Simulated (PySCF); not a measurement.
**Ra: excitation energy**

Ra [Rn] 7s2 (1S) → Ra [Rn] 6d2 (3F), as a difference of total energies. All numbers are calculated (PySCF 2.14, the spin-free X2C one-electron Hamiltonian (Gaussian nucleus), in ANO-RCC-VTZP). Correlated levels: valence: [Rn] frozen; valence and next inner shell: [Xe] 4f14 5d10 frozen. The calculations carry no spin-orbit coupling.

```tsv
method	excitation energy (eV)
UHF	3.383
LDA	3.508
PBE	3.205
PBE0	3.245
r2SCAN	2.893
MP2 (valence)	3.720
SCS-MP2 (valence)	3.848
MP2 (valence and next inner shell)	3.801
SCS-MP2 (valence and next inner shell)	3.870
```

Question: How much does correlation contribute at MP2 (valence and next inner shell)?

Answer: 3.801 − (3.383) = 0.418 eV, measured against UHF.

A first-order spin-orbit estimate (lowest level to lowest level, LS coupling) adds -0.139 eV.
